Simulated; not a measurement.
Reactions of `C=[C](F)[InH][CH3]`.

Calculated with an electronic-structure code (gas phase, PBE0-D4/def2-TZVP geometries, no zero-point term in ΔE). CCSD(T)/CBS is the MP2 limit (def2-TZVPP, def2-QZVPP) plus CCSD(T) − MP2 in def2-TZVPP, frozen cores. This one scheme is used for every species, atoms too. Functionals use def2-TZVPP. B3LYP here is the variant with VWN-RPA as its local correlation; programs differ in this. Open shells (•) are unrestricted, without spin–orbit coupling. Spin–orbit coupling would lower the free atoms: a little for C, F; strongly for In. def2 core potentials past Kr. Bonds to In, Mg are less sure, by a few kJ/mol each and by 10 to 20 or more in all where they break to atoms, as the def2 sets lack core-valence functions. One conformer a species, not always the lowest.

```csv
reaction,CCSD(T)/CBS(def2) (kJ/mol)
`C=[C](F)[InH][CH3]` + `[OH][Mg][OH]` → `C[O][Mg][OH]` + `C=[C](F)[InH2]`,90
`C=[C](F)[InH][CH3]` + ethanol → `CC[O][InH][CH3]` + `C=CF`,?
`C=[C](F)[InH][CH3]` + `F[SiH2]N[SiH3]` → `CN([SiH3])[SiH2]F` + `C=[C](F)[InH2]`,72
`C=[C](F)[InH][CH3]` → 3 C• + F• + 6 H• + In•,3904
`C=[C](F)[InH][CH3]` + `SBCl` → `[CH3][InH2]` + `C=C(F)B(S)Cl`,-17
`C=[C](F)[InH][CH3]` + PH₃ → `[CH3][InH][PH2]` + `C=CF`,?
`C=[C](F)[InH][CH3]` → `C=[C](F)[InH2]` + `[CH2]` (triplet),?
`C=[C](F)[InH][CH3]` + CH₃NH₂ → `C[NH][InH][CH3]` + `C=CF`,-36
`C=[C](F)[InH][CH3]` + `OCBCl` → `[CH3][InH][CH2]O` + `C=C(F)BCl`,12
`C=[C](F)[InH][CH3]` + H₂S → `[CH3][InH][SH]` + `C=CF`,-117
```

Problem. Fill in the missing values. (Estimate.)

Solution. Computed: `C=[C](F)[InH][CH3]` + ethanol → `CC[O][InH][CH3]` + `C=CF`: -57.7 kJ/mol; `C=[C](F)[InH][CH3]` + PH₃ → `[CH3][InH][PH2]` + `C=CF`: -68.3 kJ/mol; `C=[C](F)[InH][CH3]` → `C=[C](F)[InH2]` + `[CH2]` (triplet): +465.5 kJ/mol.

Largest T1 diagnostic: 0.015, for In•.

Wall times of runs on species here (3 to 14 atoms): PBE0-D4/def2-TZVPP single point (22 runs), 0.25 to 6 s each on 2 to 4 threads, plus one NVIDIA H100 GPU for one of the runs; PBE0-D4/def2-TZVP vibrational analysis (19 runs), 1.9 s to 3.2 min each on 2 to 4 threads, plus one NVIDIA H100 GPU for 2 of the runs. They ran on various AMD EPYC, Arm Neoverse and Intel Xeon processors (where recorded). Some hosts and some GPUs were shared, and the program was a development build.
